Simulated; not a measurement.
Reaction (formal exchange of groups at the Al–C bond): `C[S][AlH][CH2]F` + `C[O][InH2]` → `C[S][AlH][O][InH2]` + `CCF`

Calculated with an electronic-structure code (gas phase, PBE0-D4/def2-TZVP geometries, no zero-point term in ΔE). CCSD(T)/CBS is the MP2 limit (def2-TZVPP, def2-QZVPP) plus CCSD(T) − MP2 in def2-TZVPP, frozen cores. Functionals use def2-TZVPP. B3LYP here is the variant with VWN-RPA as its local correlation; programs differ in this. def2 core potentials past Kr. For In outer-core shells are correlated without core-valence functions, which leaves a few kJ/mol of doubt a bond. One conformer a species, not always the lowest.

`C[S][AlH][CH2]F`:

Z-matrix (Å, degrees):
```
C
S 1 1.824
H 1 1.089 2 108.2
H 1 1.089 2 108.2 3 118.1
H 1 1.087 2 112.2 3 -120.9
Al 2 2.163 1 106.0 3 120.7
C 6 1.985 2 125.0 1 0.0
H 6 1.583 2 116.6 1 179.9
F 7 1.399 6 115.0 2 -0.5
H 7 1.098 6 110.4 2 121.2
H 7 1.098 6 110.4 2 -122.2
```

`C[O][InH2]`:

```xyz
8

C    -0.601   -0.092    1.136
O    -0.784   -0.026   -0.248
In    0.705    0.119   -1.555
H    -1.121    0.739    1.630
H     0.455   -0.048    1.446
H    -1.020   -1.025    1.534
H     2.236    0.157   -0.786
H     0.131    0.176   -3.157
```

`C[S][AlH][O][InH2]`:

Z-matrix (Å, degrees):
```
C
S 1 1.822
H 1 1.089 2 109.0
H 1 1.089 2 111.1 3 -120.6
H 1 1.089 2 108.8 3 119.0
Al 2 2.177 1 102.0 3 118.9
O 6 1.672 2 120.0 1 -0.1
H 6 1.580 2 117.6 1 179.7
In 7 1.976 6 164.6 2 -175.4
H 9 1.708 7 112.3 6 -100.8
H 9 1.708 7 112.5 6 80.2
```

`CCF`:

```xyz
8

C    -0.046    0.517   -0.569
C    -0.011   -0.460    0.574
F     1.000   -1.387    0.378
H    -0.844    1.246   -0.410
H    -0.234    0.001   -1.512
H     0.900    1.054   -0.648
H    -0.951   -1.014    0.660
H     0.187    0.042    1.526
```

```csv
level,ΔE (eV),difference from CCSD(T)/CBS
PBE-D4,-2.38,0.27
PBE0-D4,-2.50,0.15
PBE,-2.38,0.27
r2SCAN,-2.58,0.07
B3LYP,-2.52,0.13
MP2/def2-TZVPP,-2.76,-0.11
SCS-MP2/def2-TZVPP,-2.73,-0.08
CCSD/def2-TZVPP,-2.67,-0.02
CCSD(T)/def2-TZVPP,-2.65,0.00
MP2/CBS(def2),-2.76,-0.11
CCSD(T)/CBS,-2.65,0
```

Largest T1 diagnostic among the species: 0.017.

From PBE to PBE0 (25 % exact exchange), in def2-TZVPP and without D4, ΔE moves by −0.13 eV.

CCSD(T)/CBS has its own doubt, a few kJ/mol and more with outer-core shells, so smaller differences from it don't rank the levels.

Wall times of runs on species here (8 to 11 atoms): PBE-D4/def2-TZVPP single point (4 runs), 1.3 to 2.8 s each; PBE0-D4/def2-TZVPP single point (4 runs), 1.4 to 3.6 s each; MP2/def2-QZVPP single point (4 runs), 7.5 to 22 s each; PBE0-D4/def2-TZVP relaxation (4 runs), 9.5 s to 3.1 min each; PBE0-D4/def2-TZVP vibrational analysis (3 runs), 30 s to 3 min each; CCSD(T)/def2-TZVPP single point (4 runs), 9.5 s to 3 min each. They ran on 2 to 4 threads of Arm Neoverse V2 or Intel Xeon at 2.6 GHz (where recorded). Some hosts were shared with other jobs. The program was a development build.
